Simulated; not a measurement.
Cost and result up the ladder for Zn(iPr)2 (C6H14Zn) (21 atoms). Total charge 0; singlet. Geometry: r2SCAN-D4/def2-SVP.

```xyz
21

C    -1.345    1.426    0.137
C    -0.735    2.799   -0.161
C    -2.049    1.414    1.498
C     1.339   -1.429   -0.136
C     2.050   -1.406   -1.492
C     0.737   -2.807    0.154
Zn   -0.006   -0.004    0.000
H    -2.105    1.213   -0.642
H    -0.275    2.850   -1.162
H     0.047    3.070    0.571
H    -1.498    3.602   -0.114
H    -2.825    2.203    1.561
H    -2.548    0.453    1.708
H    -1.344    1.603    2.327
H     2.093   -1.213    0.649
H     2.543   -0.440   -1.696
H     1.351   -1.597   -2.326
H     2.833   -2.188   -1.554
H     1.506   -3.604    0.109
H     0.271   -2.865    1.152
H    -0.039   -3.080   -0.584
```

The program on 4 threads of Arm Neoverse V2 on a shared host. Times are rough, and most runs start from the orbitals of an earlier one. r2SCAN0-D4/def2-TZVP serves as the yardstick here, not as an exact answer. Differences are given only for rows in sets of like size (and for xTB, whose basis is part of the method), since another set adds its own error. Binding counts from free atoms at the same level (C triplet, Zn singlet, H doublet; other spins of the atoms weren't run), without zero-point energy or a counterpoise term.

B3LYP takes the VWN-RPA correlation. Correlated methods freeze 15 core orbitals. Another isomer (singlet) lies 0.54 eV lower at PBE0-D4/def2-TZVP; other spin states weren't run for this one.

Correlated methods converge slowly with the basis.

```tsv
level	functions	binding energy per atom (eV)	difference from r2SCAN0-D4/def2-TZVP (eV)
r2SCAN-D4/def2-TZVP	318	3.87	0.03
PBE-D4/def2-TZVP (with forces)	318	3.93	0.08
MP2/def2-TZVP	318	3.77	-0.07
PBE-D4/def2-SVP	185	3.98	–
r2SCANh-D4/def2-TZVP	318	3.86	0.02
PBE0-D4/def2-SVP	185	3.94	–
B3LYP-D4/def2-TZVP	318	3.85	0.01
PBE0-D4/def2-TZVP	318	3.89	0.04
r2SCAN0-D4/def2-TZVP	318	3.84	0.00
```

Task: Estimate how long each takes.

Result: PBE-D4/def2-SVP 2.6 s; PBE0-D4/def2-SVP 4.2 s; PBE-D4/def2-TZVP (with forces) 6 s; B3LYP-D4/def2-TZVP 8.5 s; r2SCAN-D4/def2-TZVP 10 s; MP2/def2-TZVP 10 s; r2SCAN0-D4/def2-TZVP 13 s; PBE0-D4/def2-TZVP 14 s; r2SCANh-D4/def2-TZVP 14 s. On shared hardware such times vary by a factor of up to 3.
